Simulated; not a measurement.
Results of a calculation; reference values are marked as such.
The berkelium ion Bk+, configuration [Rn] 5f9 6d0.5 7s0.5 (fractional occupations, a model configuration). Code: a radial shooting solver on a logarithmic mesh with Libxc functionals. Model: Dirac Kohn-Sham, PBE, spin-unpolarised, spherical densities, finite nucleus; open shells fill j = l - 1/2 first; Fermi nuclear charge, rms radius 5.82 fm (estimated from 0.836 A^(1/3) + 0.57 fm).

Normalised radial functions P(r) = r R(r) (large component), r in bohr:

```
   r/bohr * 6d3/2 (the largest magnitude, 0.608, reaches the edge; | marks zero)
 0.001843                             *
 0.002979                             *
 0.004814                             *
 0.007779                             *
  0.01247                             *
  0.02016                             |*
  0.03257                             | *
  0.05264                             |   *
  0.08439                             |    *
   0.1364                             |*
   0.2204                      *      |
   0.3562                            *|
   0.5756                             |          *
   0.9229                             |*
    1.491         *                   |
     2.41  *                          |
    3.895          *                  |
    6.245                      *      |
    10.09                            *|
```

6d3/2: eigenvalue -6.510 eV, 3 radial nodes at r = 0.141, 0.373, 0.945 bohr, <r> = 3.00 bohr, 90 % of the charge inside 4.75 bohr.

The run behind this took 0.22 s (wall time) on one thread (processor not recorded).
